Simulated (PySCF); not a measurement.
Isomers of C7H13NO, from PBE0-D3(BJ)/def2-SVP geometry optimisation, gas phase (PySCF 2.14.0). One conformer each, no zero-point energy, no frequencies.

Task: Which is lowest in electronic energy at this level?
A. `[CH3:1]/[CH:2]=[CH:3]\[CH2:4][CH2:5][NH:6][C:7]([CH3:8])=[O:9]` with C2–C3–C4–C5 -97°, C3–C4–C5–N6 -56°, C4–C5–N6–C7 -100°, C5–N6–C7–C8 178°: A = 4090, B = 656.5, C = 613.6 MHz, dipole 3.70 D
B. `[O:1]=[CH:2][NH:3][CH:4]1[CH2:5][CH2:6][CH2:7][CH2:8][CH2:9]1` with O1–C2–N3–C4 0°, C2–N3–C4–C5 -116°, N3–C4–C5–C6 -70°, C4–C5–C6–C7 -55°, C5–C6–C7–C8 55°, C6–C7–C8–C9 -55°: A = 3326, B = 1011, C = 915.6 MHz, dipole 3.87 D
C. `[CH2:1]=[CH:2][C:3](=[O:4])[N:5]([CH3:6])[CH2:7][CH2:8][CH3:9]` with C1–C2–C3–O4 2°, C2–C3–N5–C6 -177°, C3–N5–C7–C8 -87°, N5–C7–C8–C9 -177°: A = 2260, B = 1056, C = 764.6 MHz, dipole 3.60 D
D. `[CH2:1]=[CH:2][CH2:3][C@@H:4]([CH3:5])[CH2:6][C:7]([NH2:8])=[O:9]` with C1–C2–C3–C4 -110°, C2–C3–C4–C5 -66°, C3–C4–C6–C7 62°, C4–C6–C7–N8 -135°, C6–C7–N8–H 5° and 180°: A = 1869, B = 1311, C = 934.7 MHz, dipole 3.23 D
E. `[CH2:1]=[CH:2][C:3](=[O:4])[N:5]([CH3:6])[CH:7]([CH3:8])[CH3:9]` with C1–C2–C3–O4 5°, C2–C3–N5–C6 5°, C3–N5–C7–C8 124°: A = 3032, B = 991.8, C = 891.8 MHz, dipole 3.32 D
F. `[CH3:1][CH2:2][C:3]([NH:4][CH:5]=[O:6])=[C:7]([CH3:8])[CH3:9]` with C1–C2–C3–N4 67°, C2–C3–N4–C5 30°, C3–N4–C5–O6 1°: A = 2240, B = 1168, C = 854.7 MHz, dipole 3.58 D

Result: B. That is N-cyclohexylformamide (`O=CNC1CCCCC1`), 18.7 kcal/mol below the next.

```csv
SMILES,mapped SMILES,E (Eh),relative (kcal/mol),relative (kJ/mol),dipole (D)
O=CNC1CCCCC1,[O:1]=[CH:2][NH:3][CH:4]1[CH2:5][CH2:6][CH2:7][CH2:8][CH2:9]1,-403.83209,0.0,0.0,3.87
C=CC[C@@H](C)CC(N)=O,[CH2:1]=[CH:2][CH2:3][C@@H:4]([CH3:5])[CH2:6][C:7]([NH2:8])=[O:9],-403.80234,18.7,78.1,3.23
CCC(NC=O)=C(C)C,[CH3:1][CH2:2][C:3]([NH:4][CH:5]=[O:6])=[C:7]([CH3:8])[CH3:9],-403.79934,20.6,86.0,3.58
C/C=C\CCNC(C)=O,[CH3:1]/[CH:2]=[CH:3]\[CH2:4][CH2:5][NH:6][C:7]([CH3:8])=[O:9],-403.79832,21.2,88.7,3.70
C=CC(=O)N(C)C(C)C,[CH2:1]=[CH:2][C:3](=[O:4])[N:5]([CH3:6])[CH:7]([CH3:8])[CH3:9],-403.78687,28.4,118.7,3.32
C=CC(=O)N(C)CCC,[CH2:1]=[CH:2][C:3](=[O:4])[N:5]([CH3:6])[CH2:7][CH2:8][CH3:9],-403.78586,29.0,121.4,3.60
```

As drawn, the lowest has an N–H bond, which the highest lacks; the highest has a C=C bond outside aromatic rings, which the lowest lacks.

Cost: 6 timed runs behind this (PBE0-D3(BJ)/def2-SVP geometry optimisation; inputs of 22 atoms) took 2.5 to 7.4 min of wall time each (median 3.8 min), on one thread of Arm Neoverse V1 or Arm Neoverse V2 (where recorded). Some hosts were shared, so the times are rough.
